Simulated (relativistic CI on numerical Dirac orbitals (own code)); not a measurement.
## Electric-dipole lines of Rg⁶⁹⁺

Calculated at this level of theory: Dirac-Coulomb-Breit CI, separate exchange-only KLI orbitals for each configuration, model QED (radiative potential, 1s self-energy scaled to tabulated hydrogen-like ionisation energies up to Z = 110 and extrapolated), unscaled Slater integrals (own radial code, finite nucleus).

Configurations in the expansion (outside the closed core [Ar] 3d10): 4s²4p⁶4d⁶, 4s²4p⁶4d⁵4f, 4s²4p⁵4d⁷, 4s²4p⁴4d⁸, 4s4p⁶4d⁷, 4s4p⁶4d⁶4f, 4p⁶4d⁸, 4s²4p⁶4d⁵5s, 4s4p⁵4d⁸, 4s²4p⁶4d⁴5s², 4s²4p⁶4d⁵5d, 4s²4p⁴4d⁷5s, 4s²4p⁶4d⁵6s, 4s4p⁶4d⁶5s, 4s4p⁶4d⁵5s², 4p⁶4d⁷5s. Levels of other configurations are missing.

```
λ vac (nm)               Lower                   Upper   A (s⁻¹)  log gf  S velocity/length
    2.1095   4s²4p⁶4d⁶ ³P2 [2]  4s²4p⁶4d⁵4f ³D°1 [148]  2.79e+12   -0.25               0.78
    2.1373   4s²4p⁶4d⁶ ³P2 [2]  4s²4p⁶4d⁵4f ³P°1 [139]  4.19e+12   -0.07               0.78
    2.1381   4s²4p⁶4d⁶ ³F4 [1]  4s²4p⁶4d⁵4f ¹F°3 [134]  3.02e+12    0.16               0.75
    2.1437   4s²4p⁶4d⁶ ³F4 [1]  4s²4p⁶4d⁵4f ³F°4 [131]  6.44e+11   -0.40               0.77
    2.1457   4s²4p⁶4d⁶ ³F4 [1]  4s²4p⁶4d⁵4f ³D°3 [130]  8.55e+12    0.62               0.74
    2.1584   4s²4p⁶4d⁶ ³P2 [2]  4s²4p⁶4d⁵4f ¹F°3 [134]  2.46e+12    0.08               0.80
    2.1592   4s²4p⁶4d⁶ ³P2 [2]  4s²4p⁶4d⁵4f ³D°1 [133]  7.05e+12    0.17               0.77
    2.1602   4s²4p⁶4d⁶ ³F4 [1]  4s²4p⁶4d⁵4f ³F°3 [125]  5.07e+11   -0.61               0.72
    2.1615   4s²4p⁶4d⁶ ³P0 [3]  4s²4p⁶4d⁵4f ³D°1 [148]  1.16e+13    0.39               0.79
    2.1624   4s²4p⁶4d⁶ ³F4 [1]  4s²4p⁶4d⁵4f ³F°4 [123]  1.42e+13    0.95               0.78
    2.1662   4s²4p⁶4d⁶ ³P2 [2]  4s²4p⁶4d⁵4f ³D°3 [130]  2.16e+12    0.03               0.82
    2.1701   4s²4p⁶4d⁶ ³F4 [1]  4s²4p⁶4d⁵4f ³D°3 [120]  2.12e+12    0.02               0.75
    2.1784   4s²4p⁶4d⁶ ³P2 [2]  4s²4p⁶4d⁵4f ³F°2 [127]  5.03e+12    0.25               0.76
    2.1809   4s²4p⁶4d⁶ ³P2 [2]  4s²4p⁶4d⁵4f ³F°3 [125]  2.04e+12    0.01               0.77
    2.1813   4s²4p⁶4d⁶ ³P2 [2]  4s²4p⁶4d⁵4f ³D°2 [124]  6.40e+12    0.36               0.76
    2.1851   4s²4p⁶4d⁶ ³F4 [1]  4s²4p⁶4d⁵4f ³D°3 [114]  8.62e+11   -0.36               0.76
    2.1911   4s²4p⁶4d⁶ ³P2 [2]  4s²4p⁶4d⁵4f ³D°3 [120]  5.18e+12    0.42               0.77
    2.2017   4s²4p⁶4d⁶ ³F4 [1]  4s²4p⁶4d⁵4f ³G°5 [108]  1.04e+13    0.92               0.77
    2.2063   4s²4p⁶4d⁶ ³P2 [2]  4s²4p⁶4d⁵4f ³D°3 [114]  8.39e+11   -0.37               0.77
    2.5260   4s²4p⁶4d⁶ ³G5 [7]    4s²4p⁵4d⁷ ³F°4 [181]  1.07e+12   -0.03               0.73
    2.5314   4s²4p⁶4d⁶ ³H6 [8]    4s²4p⁵4d⁷ ³G°5 [180]  1.22e+12    0.11               0.73
    2.5519   4s²4p⁶4d⁶ ³F4 [1]     4s²4p⁵4d⁷ ³D°3 [54]  7.18e+11   -0.31               0.77
    2.5668   4s²4p⁶4d⁶ ³F4 [1]     4s²4p⁵4d⁷ ³F°4 [52]  4.43e+11   -0.40               1.02
    2.5771   4s²4p⁶4d⁶ ⁵D3 [4]    4s²4p⁵4d⁷ ³D°2 [168]  7.93e+11   -0.40               0.80
    2.5789   4s²4p⁶4d⁶ ³H6 [8]    4s²4p⁵4d⁷ ³H°6 [174]  1.04e+12    0.13               0.80
    2.5815   4s²4p⁶4d⁶ ⁵D3 [4]    4s²4p⁵4d⁷ ⁵D°3 [166]  8.64e+11   -0.22               0.86
    2.5864   4s²4p⁶4d⁶ ³F4 [1]     4s²4p⁵4d⁷ ³F°4 [50]  3.21e+11   -0.54               0.94
    2.5925   4s²4p⁶4d⁶ ³G5 [7]    4s²4p⁵4d⁷ ³H°5 [170]  9.46e+11    0.02               0.86
    2.5930   4s²4p⁶4d⁶ ³P2 [2]     4s²4p⁵4d⁷ ³P°2 [53]  5.35e+11   -0.57               0.79
    2.5980   4s²4p⁶4d⁶ ⁵D4 [5]    4s²4p⁵4d⁷ ⁵D°4 [164]  7.47e+11   -0.17               0.85
    2.6170   4s²4p⁶4d⁶ ⁵D1 [6]    4s²4p⁵4d⁷ ³D°2 [162]  7.29e+11   -0.43               0.84
    2.6233   4s²4p⁶4d⁶ ⁵D3 [4]    4s²4p⁵4d⁷ ⁵F°4 [161]  3.42e+11   -0.50               0.87
    2.6476   4s²4p⁶4d⁶ ³F4 [1]     4s²4p⁵4d⁷ ³G°5 [48]  5.19e+11   -0.22               0.93
    2.7978   4s²4p⁶4d⁶ ⁵D3 [4]  4s²4p⁶4d⁵4f ³F°4 [140]  7.17e+11   -0.12               0.70
    2.8128   4s²4p⁶4d⁶ ⁵D4 [5]  4s²4p⁶4d⁵4f ³G°5 [138]  1.33e+12    0.24               0.71
    2.8306   4s²4p⁶4d⁶ ³G5 [7]  4s²4p⁶4d⁵4f ³H°6 [142]  1.31e+12    0.31               0.71
    2.8388   4s²4p⁶4d⁶ ⁵D3 [4]  4s²4p⁶4d⁵4f ³F°4 [135]  3.57e+11   -0.41               0.68
    2.8493   4s²4p⁶4d⁶ ⁵D3 [4]  4s²4p⁶4d⁵4f ³F°4 [131]  4.25e+11   -0.33               0.68
    2.8565   4s²4p⁶4d⁶ ³H6 [8]  4s²4p⁶4d⁵4f ³I°7 [137]  1.37e+12    0.40               0.71
    2.8609  4s²4p⁶4d⁶ ³F3 [14]  4s²4p⁶4d⁵4f ³G°4 [157]  5.55e+11   -0.21               0.67
    2.8749  4s²4p⁶4d⁶ ¹G4 [13]  4s²4p⁶4d⁵4f ³H°5 [150]  8.86e+11    0.08               0.66
    2.8903   4s²4p⁶4d⁶ ³F4 [1]   4s²4p⁶4d⁵4f ³G°5 [39]  7.89e+11    0.04               0.66
    2.9129   4s²4p⁶4d⁶ ³P2 [2]   4s²4p⁶4d⁵4f ³F°3 [40]  5.16e+11   -0.34               0.65
    2.9382   4s²4p⁶4d⁶ ⁵D4 [5]  4s²4p⁶4d⁵4f ³F°4 [112]  3.25e+11   -0.42               0.59
    2.9473   4s²4p⁶4d⁶ ³H6 [8]  4s²4p⁶4d⁵4f ³H°6 [118]  2.86e+11   -0.32               0.64
```

Terms are leading LS components. Brackets give the number of a level in order of energy, since labels repeat. The list gives strong lines, with weight on those to low levels, among the lowest 200 of 2774 levels, so that lines to higher ones, which can be the strongest, are missing. Levels whose partners in the same complex of configurations lie outside the list can be far off, and so can their lines. Rates are taken at the computed energies, electric ones in the length gauge. A velocity-to-length ratio far from 1 marks an uncertain rate.

At this charge energies of transitions that change n are usually good to better than 1 %, and those within a shell (Δn = 0) to a few per cent.

LS names give the leading component of a level, which can be under half, so a name can repeat, a term be missing and a line seem to break the LS rules.

Time and hardware: the calculation behind this took 1.7 s of wall time on one thread (processor not recorded).
